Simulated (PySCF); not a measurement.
Several orderings of computed values.

Each SMILES stands for a single optimised conformer of the isolated species, non-relativistic unless stated. Electronic properties by PySCF.

The conformers computed, where there is a choice (atom-mapped SMILES and torsion angles):
- `[CH:1]#[C:2]/[C:3]([CH:4]=[CH2:5])=[CH:6]\[CH:7]=[CH2:8]`: C2–C3–C4–C5 0°, C3–C6–C7–C8 180°
- `[F:1][C:2]1=[CH:3][O:4][CH2:5][C@@H:6]1[C:7]([F:8])([F:9])[F:10]`: C5–C6–C7–F8 61°
- `[CH2:1]=[CH:2][SiH2:3][P:4]([SiH3:5])[SiH2:6][S:7][CH3:8]`: C1–C2–Si3–P4 -126°, C2–Si3–P4–Si5 173°, Si3–P4–Si6–S7 169°, P4–Si6–S7–C8 41°
- `[CH3:1][CH:2]([CH3:3])[c:4]1[p:5][cH:6][p:7][cH:8][p:9]1`: C1–C2–C4–P5 -56°
- `[CH3:1]/[N:2]=[CH:3]\[C@@H:4]1[CH:5]=[CH:6][C@@H:7]1[NH:8][CH:9]=[O:10]`: N2–C3–C4–C5 177°, C6–C7–N8–C9 148°, C7–N8–C9–O10 -3°
- `[CH3:1][CH2:2][CH2:3][C@H:4]([CH3:5])[S:6](=[O:7])(=[O:8])[Cl:9]`: C1–C2–C3–C4 180°, C2–C3–C4–C5 -73°, C3–C4–S6–O7 177°
- `[CH3:1][C:2]([CH3:3])([CH3:4])[c:5]1[cH:6][cH:7][p-:8][cH:9]1`: C1–C2–C5–C6 60°
- `[CH3:1][C:2](=[O:3])[NH:4]/[C:5]([CH3:6])=[CH:7]\[F:8]`: C1–C2–N4–C5 180°, C2–N4–C5–C6 0°
- `[CH3:1][CH:2]([CH3:3])[CH2:4][CH2:5][S:6](=[O:7])(=[O:8])[Cl:9]`: C1–C2–C4–C5 173°, C2–C4–C5–S6 -169°, C4–C5–S6–O7 48°
- `[CH3:1][CH2:2][NH:3][CH:4]([CH3:5])[CH3:6]`: C1–C2–N3–C4 176°, C2–N3–C4–C5 -167°

Problem. Rank by dipole moment, highest first (PBE0/pcSseg-1 at GFN2-xTB geometries).
A. `C1=C([C@@H](C(F)(F)F)CO1)F`
B. `C#C/C(C=C)=C\C=C`
C. `CC(C)c1pcpcp1`
D. `C/N=C\[C@@H]1C=C[C@@H]1NC=O`
E. `C=C[SiH2]P([SiH3])[SiH2]SC`
F. `C[C@@H](CCC)S(=O)(=O)Cl`

Solution. F (4.80 D), D (3.03 D), A (2.14 D), E (1.58 D), C (0.96 D), B (0.36 D).

Problem. By how much do the two ends of that ranking differ?

Solution. By 4.44 D, between `CCC[C@H](C)S(=O)(=O)Cl` and `C#C/C(C=C)=C\C=C`.

Problem. Rank by smallest rotational constant, highest first (GFN2-xTB).
A. `C=C[SiH2]P([SiH3])[SiH2]SC`
B. `CCNC(C)C`
C. `c1ccc2c(c1)CC2`
D. `CC(C)CCS(=O)(=O)Cl`
E. `CCC[C@H](C)S(=O)(=O)Cl`
F. `FC1=COC[C@@H]1C(F)(F)F`
G. `CC(C)(C)c1cc[p-]c1`
H. `CC(=O)N/C(C)=C\F`

Solution. B (1.571 GHz), C (1.471 GHz), H (0.975 GHz), F (0.905 GHz), G (0.811 GHz), E (0.677 GHz), D (0.576 GHz), A (0.406 GHz).

Problem. Give the two extremes of that set in cm⁻¹.

Solution. `C=C[SiH2]P([SiH3])[SiH2]SC`: 0.0135 cm⁻¹; `CCNC(C)C`: 0.0524 cm⁻¹.

Problem. Rank by HOMO–LUMO gap, lowest first (PBE0/pcSseg-1 at GFN2-xTB geometries).
A. `CC(C)c1pcpcp1`
B. `C/N=C\[C@@H]1C=C[C@@H]1NC=O`
C. `CC(=O)N/C(C)=C\F`
D. `C#C/C(C=C)=C\C=C`
E. `P([SiH2]SC)([SiH3])[SiH2]C=C`
F. `FC1=COC[C@@H]1C(F)(F)F`

Solution. D (4.48 eV), A (4.86 eV), E (5.97 eV), C (6.41 eV), B (6.52 eV), F (6.96 eV).

Problem. Rank by HOMO energy, highest first (PBE0/pcSseg-1 at GFN2-xTB geometries).
A. `FC1=COC[C@@H]1C(F)(F)F`
B. `CCC[C@H](C)S(=O)(=O)Cl`
C. `CC(C)C1=PC=PC=P1`
D. `C/N=C\[C@@H]1C=C[C@@H]1NC=O`
E. `CC(=O)N/C(C)=C\F`
F. `C#C/C(C=C)=C\C=C`

Solution. F (-6.28 eV), E (-6.43 eV), A (-6.70 eV), D (-6.87 eV), C (-7.31 eV), B (-8.91 eV).

Problem. By how much do the two ends of that ranking differ?

Solution. By 2.63 eV, between `C#C/C(C=C)=C\C=C` and `CCC[C@H](C)S(=O)(=O)Cl`.

Cost: 11 timed runs behind this (inputs of 14 to 21 atoms) needed 24 s to 2.3 min of wall time each (median 47 s), on one thread of various Arm Neoverse and Intel Xeon processors (where recorded). Some hosts were shared with other jobs, which can slow a run.
